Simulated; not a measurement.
Basis sets compared for Cu(IH)(SiH3) (C₃H₇CuN₂Si). Total charge 0; singlet. Geometry r2SCAN-D4/def2-SVP. The program on 4 threads of Arm Neoverse N1 on a shared host; times are rough, and most runs start from earlier orbitals.

```xyz
14

C     0.0258   -0.5359    0.0036
C     0.7493   -2.6820    0.3389
C    -0.4528   -2.7538   -0.3019
Cu   -0.0780    1.3703   -0.0097
N     1.0074   -1.3342    0.5073
N    -0.8600   -1.4458   -0.4883
Si   -0.1973    3.6536   -0.0249
H     1.8332   -0.9528    0.9550
H     1.4233   -3.4637    0.6794
H    -1.0348   -3.6107   -0.6313
H    -1.7228   -1.1653   -0.9409
H     0.3234    4.3436    1.2159
H    -1.5853    4.2361   -0.1700
H     0.5685    4.3405   -1.1330
```

Binding counts from free atoms (C triplet, Cu doublet, N quartet, Si triplet, H doublet) in the same basis, without a counterpoise term.

```csv
level,functions,energy (Eh),HOMO (eV),LUMO (eV),binding per atom (eV),wall time
PBE-D4/def2-SVP,154,-2156.8990,-4.51,-1.41,4.13,3.5 s
PBE0-D4/def2-SVP,154,-2156.9396,-5.43,-0.49,4.00,4.5 s
```

Problem. Estimate the rows for PBE-D4/def2-TZVP (with forces), PBE0-D4/def2-TZVP.

Solution. 
| level | functions | energy (Eh) | HOMO (eV) | LUMO (eV) | binding per atom (eV) | wall time |
| --- | --- | --- | --- | --- | --- | --- |
| PBE-D4/def2-TZVP (with forces) | 279 | -2157.4983 | -4.72 | -1.65 | 4.05 | 8 s |
| PBE0-D4/def2-TZVP | 279 | -2157.5255 | -5.59 | -0.71 | 3.93 | 12 s |
